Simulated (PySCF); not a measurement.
Excitations are Tamm–Dancoff values on a coarser integration grid. The basis has no diffuse functions, so Rydberg states are missing or too high.

CH$_{4}$B$_{2}$O (charge 0, multiplicity 1)

All values below come from B3LYP-D3(BJ)/def2-TZVP in PySCF. In this run the bonds changed from the drawn structure B=C(B)O.

```yaml
HOMO: -7.04 eV
dipole_moment: 1.44 D
LUMO: -0.31 eV
HOMO–LUMO gap: 6.72 eV
S1 excitation (TDA): 6.02 eV
S1 oscillator strength: 0.016
brightest of the four lowest singlets (TDA): 6.34 eV
T1 excitation (TDA): 4.72 eV
S1–T1 gap (TDA): 1.30 eV
vertical ionisation energy (Delta-SCF): 9.54 eV
total_energy: -165.4680 Ha
cost: very roughly 90 core-seconds
```

Bond lengths (Å): B1–C2 1.436, B1–B3 1.726, B1–H5 1.180, B1–H7 1.314, C2–B3 1.437, C2–O4 1.340, B3–H6 1.181, B3–H7 1.309, O4–H8 0.965. Angles (°): C2–B1–B3 53.1, C2–B1–H5 151.8, C2–B1–H7 101.9, B3–B1–H5 155.1, B3–B1–H7 48.7, H5–B1–H7 106.4, B1–C2–B3 73.8, B1–C2–O4 140.5, B3–C2–O4 145.7, B1–B3–C2 53.1, B1–B3–H6 155.7, B1–B3–H7 49.0, C2–B3–H6 151.2, C2–B3–H7 102.0, H6–B3–H7 106.8, C2–O4–H8 109.6, B1–H7–B3 82.3.
Charge 0, spin multiplicity 1.
